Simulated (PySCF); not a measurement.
**Vertical excitation energies**

InMe2(PH2), C₂H₈InP.
Cartesian coordinates in Å at the PBE0-D3(BJ)/def2-SVP level; atoms count from 1:
```
atom  x, y, z in Å
In1   -0.061   -0.078    0.120
C2     2.105   -0.166    0.078
H3     2.439   -1.014   -0.539
H4     2.478   -0.329    1.102
H5     2.549    0.761   -0.311
C6    -1.208    1.755   -0.019
H7    -2.288    1.560    0.034
H8    -0.984    2.267   -0.968
H9    -0.928    2.434    0.802
P10   -1.310   -2.232    0.525
H11   -2.302   -1.956   -0.466
H12   -0.489   -3.001   -0.356
```

The calculation used TDDFT PBE0/def2-SVPD, vertical, gas phase, core orbitals frozen in the response, def2 core potentials past Kr in PySCF. Spin–orbit coupling is left out.

Task: What does the calculation give for the low-lying excited states?

Result: 

```
state  E (eV)  ν̃ (cm⁻¹)       f   main configurations (H = HOMO, L = LUMO)
   S1    4.31      34790   0.013                                  H→L (96%)
   S2    4.90      39500  0.0009                                H-1→L (99%)
   S3    5.25      42300   0.135                                H→L+1 (94%)
   S4    5.82      46980  0.0003                                H→L+2 (96%)
   S5    5.95      48010  0.0078                   H-2→L (79%), H→L+3 (18%)
   S6    6.07      48980   0.158                              H-1→L+1 (96%)
   S7    6.46      52060   0.060                   H→L+4 (49%), H→L+3 (37%)
   S8    6.63      53460   0.092    H-2→L+1 (45%), H→L+4 (26%), H→L+3 (19%)
   S9    6.82      55030   0.027                                H→L+5 (91%)
  S10    6.91      55690   0.189  H-2→L+1 (44%), H→L+4 (19%), H-1→L+2 (16%)
```

Triplets, Tamm–Dancoff:

| state | E (eV) | λ (nm) | main configurations (H = HOMO, L = LUMO) |
| --- | --- | --- | --- |
| T1 | 3.84 | 323.2 | H→L (96%) |
| T2 | 4.63 | 268.0 | H-1→L (99%) |
| T3 | 4.67 | 265.4 | H→L+1 (82%), H→L+3 (12%) |
| T4 | 5.27 | 235.1 | H-1→L+1 (50%), H→L+2 (37%) |

The lowest singlet comes at 287 nm (416 kJ/mol) in the ultraviolet; it is weak; its leading configuration is HOMO→LUMO (96%). The strongest level in the table is S10 at 6.91 eV (180 nm, f = 0.189). It is the last of those listed, so stronger ones may follow. Löwdin shares by element: HOMO phosphorus 54%, indium 17%, carbon 6% or more, hydrogen 6% or more (atoms not listed hold the other 17%); LUMO indium 61%, carbon 17%, phosphorus 12%. Weighted by f, the mean energy of these states is 6.24 eV. Orbital energies (eV): HOMO-3 -10.47, HOMO-2 -8.28, HOMO-1 -7.42, HOMO -6.61, LUMO -1.15, LUMO+1 -0.47, LUMO+2 0.63. All these states lie below the vertical ionisation energy of 8.45 eV (ΔSCF). The window holds the lowest 10 singlets.

One conformer stands for the species.

Timing: the TDDFT PBE0/def2-SVPD run behind this (12 atoms in its input) took 75 s (wall time) on one thread (processor not recorded).
